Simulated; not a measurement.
System: silicon monosulfide triplet, SiS, net charge 0, triplet state. SMILES: [Si]=S
Geometry: optimised at B3LYP-D3(BJ)/def2-TZVP.

Wanted: vertical electron affinity (to the doublet state of charge -1; a negative value means that the extra electron is unbound and the number depends on the basis; each state is the SCF solution reached for its spin), in eV. Correlated levels leave the core frozen; radicals and triplets are spin-unrestricted; no spin-orbit term is included. Non-relativistic. Anions need diffuse functions: plain sets have none, and the def2-D sets add few, on some elements no p functions. CBS(X,Y): correlation extrapolated as X^-3; Hartree-Fock from the larger set.

CCSD(T)/CBS(aug-cc-pV(T+d)Z,aug-cc-pV(Q+d)Z) gives 3.49 eV.

Q: Another calculation gave 3.23 eV. Which level was it?
A. SVWN5/def2-TZVPD
B. BHLYP/def2-TZVPD
C. r2SCAN/def2-TZVPD
D. CAM-B3LYP/def2-TZVPD

A: D, CAM-B3LYP/def2-TZVPD. The others give 3.35 (r2SCAN), 3.71 (SVWN5), 3.02 (BHLYP) eV.
